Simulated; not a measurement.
Consider the redistribution: `NB([SiH3])CF` + `O[SiH](S)Cl` → `OB([SiH3])CF` + `N[SiH](S)Cl`.

Calculated with an electronic-structure code (gas phase, PBE0-D4/def2-TZVP geometries, no zero-point term in ΔE). CCSD(T)/CBS is the MP2 limit (def2-TZVPP, def2-QZVPP) plus CCSD(T) − MP2 in def2-TZVPP, frozen cores. DFT in def2-TZVPP. Each species was taken in one conformer, which may not be the lowest.

Is it downhill or uphill in electronic energy at CCSD(T)/CBS, and by how much? (Estimate.)

The calculation gave: Uphill: ΔE = +51.4 kJ/mol.

What do these levels give: r2SCAN-D4, ωB97X-V, r2SCAN, MP2/def2-TZVPP, CCSD(T)/def2-TZVPP, MP2/CBS(def2)? (Best estimate.)

Computed: r2SCAN-D4 52.4, ωB97X-V 48.8, r2SCAN 52.4, MP2/def2-TZVPP 52.9, CCSD(T)/def2-TZVPP 51.3, MP2/CBS(def2) 53.0 kJ/mol.

Largest T1 diagnostic among the species: 0.013.

In def2-TZVPP, CCSD(T) changes the Hartree–Fock value by +5.7 kJ/mol (the triples alone add +1.0 kJ/mol) and MP2 changes it by +7.3 kJ/mol.

Wall-clock times of runs on species here: PBE0-D4/def2-TZVP vibrational analysis (2 runs), 1.8 to 2 min each. They ran on 2 threads of Arm Neoverse V1 or Arm Neoverse V2. Shared hosts; development build.
